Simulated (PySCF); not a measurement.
AlI₃ (SMILES [I][Al]([I])[I]), singlet, geometry from GFN2-xTB (such geometries of metal compounds can be far from the true shape) (all electrons, no relativity); PBE/STO-3G (PySCF).

Starting point, a job that works:

Here is a job for PySCF.
```python
from pyscf import gto, scf, dft

mol = gto.Mole()
mol.atom = '''
    Al   -0.00000000   -0.00000000   -0.00000000
    I    -2.05711704   -1.44131268   -0.05276184
    I     0.00659413    2.22306763   -1.17039456
    I     2.05052292   -0.78175495    1.22315640
'''
mol.basis = 'sto-3g'
mol.verbose = 4
mol.build()

mf = dft.RKS(mol)
mf.xc = 'pbe'
mf.kernel()
```

It converges to -20796.17681 Eh.

Edit:
```diff
 mol.atom = '''
-    Al   -0.00000000   -0.00000000   -0.00000000
+Al   -0,00000000   -0.00000000   -0.00000000
```

Question: Predict the outcome of the edited job.

Answer: A coordinate of atom 1 has a decimal comma. The program accepts it and gives the same energy as the correct input, -20796.17681 Eh, but only because this atom sits at the origin: PySCF reads the comma as a separator, and the numbers it then takes as x, y and z are all still zero. With non-zero coordinates the same slip would in general misplace the atom.

Edit:
```diff
 '''
-mol.basis = 'sto-3g'
+mol.basis = '6-31g*'
 mol.build()
```

Question: What does the program do after this edit?

Answer: 6-31G* has no functions for one of the elements. The program stops before any SCF cycle: `pyscf.lib.exceptions.BasisNotFoundError: Basis set not found for I in 6-31g*`.

Edit:
```diff
-    I     0.00659413    2.22306763   -1.17039456
+I     0.00197824    0.66692029   -0.35111837
```

Question: What does the program do after this edit?

Answer: Atom 3 was placed far too close to atom 1. The run ends without an error, but with the wrong result: -20780.91409 Eh against -20796.17681 Eh for the correct input (15.26 Eh). Signs: nuclear repulsion 2119.27 Eh in place of 1460.16 Eh.

Edit:
```diff
 mf.xc = 'pbe'
+mf.disp = 'd3-bj'
 mf.kernel()
```

Question: What does the program do after this edit?

Answer: The dispersion key is misspelt. The program stops before any SCF cycle: `ValueError: Unknown dispersion version d3-bj.`.
